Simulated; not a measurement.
Species: Cr. Configuration: [Ne] 3s2 3p5 3d5 4s1 4p1 (not the ground configuration).

Calculated with a radial shooting solver on a logarithmic mesh with Libxc functionals: scalar-relativistic Kohn-Sham, exchange-only PBE, spin-unpolarised, spherical densities, finite nucleus; Fermi nuclear charge, rms radius 3.6452 fm.

Energy parts (Ry):
total: -2095.61354
kinetic: 2118.63131
electron-nucleus: -4993.76098
Hartree: 873.94145
exchange: -94.42532

Orbitals (lengths in bohr, moments of r in powers of bohr; r(90%) holds 90 % of the orbital's charge):
| orbital | occ. | eigenvalue (Ry) | r(90%) | <r> | <r^2> | <1/r> |
|---|---|---|---|---|---|---|
| 1s | 2 | -433.0143 | 0.113 | 0.06355 | 0.005431 | 23.88 |
| 2s | 2 | -49.57355 | 0.455 | 0.2930 | 0.1015 | 5.053 |
| 2p | 6 | -41.77552 | 0.426 | 0.2597 | 0.08301 | 4.956 |
| 3s | 2 | -5.86101 | 1.34 | 0.8949 | 0.9242 | 1.578 |
| 3p | 5 | -3.75236 | 1.47 | 0.9526 | 1.070 | 1.443 |
| 3d | 5 | -0.55174 | 2.22 | 1.271 | 2.152 | 1.070 |
| 4s | 1 | -0.39239 | 4.76 | 3.125 | 11.35 | 0.4191 |
| 4p | 1 | -0.12161 | 7.40 | 4.607 | 25.64 | 0.2859 |

The highest occupied level is 4p at -1.655 eV. The density falls to 0.001 e/bohr^3 at r = 4.80 bohr. The electron density at the nucleus is 1.152e+04 e/bohr^3 (large components only).

Time and hardware: the run behind this took 0.08 s of wall time on one thread (processor not recorded).
